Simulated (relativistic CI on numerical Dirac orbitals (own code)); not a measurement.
**Line list: Forbidden lines, Ra⁴⁸⁺**

Method of calculation: Dirac-Coulomb-Breit CI, KLI orbitals optimised for each configuration, model QED (radiative potential, 1s self-energy scaled to tabulated hydrogen-like ionisation energies), unscaled Slater integrals (own radial code, finite nucleus).

Configurations in the expansion (outside the closed core [Ar] 3d10): 4s2 4p6 4d4, 4s2 4p6 4d3 4f, 4s2 4p5 4d5, 4s 4p6 4d5, 4s 4p6 4d4 4f, 4s2 4p6 4d3 5s, 4s2 4p6 4d3 5d, 4s2 4p6 4d3 5g, 4p6 4d6, 4p5 4d7, 4s2 4p6 4d2 5s2, 4s2 4p6 4d 4f 5s2, 4s 4p6 4d2 4f 5s2, 4s2 4p6 4d 5s2 5d. Double excitations out of closed p, d and f shells are left out; levels of such configurations are missing from the list, as are those of other unlisted configurations, and high levels can miss mixing partners.

```tsv
λ vac (nm)	Lower	Upper	Type	A (s⁻¹)	log gf
22.364	4s2 4p6 4d4 3F_3 [5]	4s2 4p6 4d4 3F_4 [17]	M1	2.67e+05	-4.74
22.774	4s2 4p6 4d4 5D_2 [4]	4s2 4p6 4d4 3F_2 [16]	M1	2.52e+05	-5.01
23.238	4s2 4p6 4d4 5D_3 [9]	4s2 4p6 4d4 3F_2 [25]	M1	4.10e+05	-4.78
23.482	4s2 4p6 4d4 3F_3 [5]	4s2 4p6 4d4 3F_2 [16]	M1	7.49e+05	-4.51
24.347	4s2 4p6 4d4 5D_0 [6]	4s2 4p6 4d4 3D_1 [22]	M1	9.00e+05	-4.62
24.411	4s2 4p6 4d4 5D_2 [7]	4s2 4p6 4d4 3D_1 [22]	M1	1.00e+06	-4.57
24.761	4s2 4p6 4d4 3H_4 [8]	4s2 4p6 4d4 3G_5 [23]	M1	1.72e+05	-4.76
25.720	4s2 4p6 4d4 5D_2 [7]	4s2 4p6 4d4 3F_3 [21]	M1	1.15e+06	-4.10
25.744	4s2 4p6 4d4 3F_3 [13]	4s2 4p6 4d4 3D_3 [26]	M1	4.57e+05	-4.50
25.899	4s2 4p6 4d4 3F_4 [3]	4s2 4p6 4d4 3F_3 [13]	M1	4.29e+05	-4.52
25.926	4s2 4p6 4d4 5D_2 [4]	4s2 4p6 4d4 3F_2 [15]	M1	2.20e+05	-4.96
26.078	4s2 4p6 4d4 3H_5 [10]	4s2 4p6 4d4 3H_6 [24]	M1	4.54e+05	-4.22
26.336	4s2 4p6 4d4 3F_3 [13]	4s2 4p6 4d4 3F_2 [25]	M1	4.73e+05	-4.61
26.400	4s2 4p6 4d4 3H_5 [10]	4s2 4p6 4d4 3G_5 [23]	M1	2.71e+05	-4.51
27.054	4s2 4p6 4d4 3H_4 [8]	4s2 4p6 4d4 5D_4 [20]	M1	1.27e+06	-3.90
27.058	4s2 4p6 4d4 5D_1 [2]	4s2 4p6 4d4 5D_2 [7]	M1	1.22e+06	-4.17
27.137	4s2 4p6 4d4 5D_1 [2]	4s2 4p6 4d4 5D_0 [6]	M1	2.02e+06	-4.65
27.156	4s2 4p6 4d4 5D_3 [9]	4s2 4p6 4d4 3F_3 [21]	M1	6.97e+05	-4.27
27.171	4s2 4p6 4d4 1I_6 [11]	4s2 4p6 4d4 3H_6 [24]	M1	3.85e+05	-4.26
27.262	4s2 4p6 4d4 3F_3 [5]	4s2 4p6 4d4 3G_4 [14]	M1	1.70e+05	-4.77
27.470	4s2 4p6 4d4 5D_3 [9]	4s2 4p6 4d4 5D_4 [20]	M1	4.21e+05	-4.37
27.520	4s2 4p6 4d4 1I_6 [11]	4s2 4p6 4d4 3G_5 [23]	M1	1.94e+05	-4.62
27.679	4s2 4p6 4d4 5D_2 [4]	4s2 4p6 4d4 3D_1 [12]	M1	8.17e+05	-4.55
28.172	4s2 4p6 4d4 3F_4 [3]	4s2 4p6 4d4 3H_5 [10]	M1	4.32e+05	-4.25
29.249	4s2 4p6 4d4 3G_4 [14]	4s2 4p6 4d4 3G_5 [23]	M1	3.69e+05	-4.28
30.179	4s2 4p6 4d4 3P_0 [1]	4s2 4p6 4d4 5D_1 [2]	M1	8.70e+05	-4.45
30.313	4s2 4p6 4d4 3F_4 [3]	4s2 4p6 4d4 3H_4 [8]	M1	7.88e+05	-4.01
30.893	4s2 4p6 4d4 5D_2 [4]	4s2 4p6 4d4 5D_3 [9]	M1	3.58e+05	-4.45
32.210	4s2 4p6 4d4 3F_3 [5]	4s2 4p6 4d4 5D_3 [9]	M1	5.07e+05	-4.26
32.990	4s2 4p6 4d4 5D_2 [4]	4s2 4p6 4d4 5D_2 [7]	M1	2.41e+05	-4.71
```

Terms are leading LS components. Brackets give the number of a level in order of energy, since labels repeat. The list gives strong lines, with weight on those to low levels, among the lowest 200 of 2007 levels, so that lines to higher ones, which can be the strongest, are missing. Levels whose partners in the same complex of configurations lie outside the list can be far off, and so can their lines. Rates are taken at the computed energies, electric ones in the length gauge.

At this charge energies of transitions that change n are usually good to better than 1 %, and those within a shell (Δn = 0) to a few per cent.

(1) From the table, what is the radiative lifetime of 4s2 4p6 4d4 3G_5?

Answers

(1) The listed rates from this level add up to about 1.01e+06 s⁻¹, 100 % of its decay; with all channels τ = 9.91e-07 s.

LS names give the leading component of a level, which can be under half, so a name can repeat, a term be missing and a line seem to break the LS rules.

Timing: the calculation behind this took 1 s of wall time on one thread of Intel Xeon 6975P-C (Granite Rapids). The host was shared with other jobs.
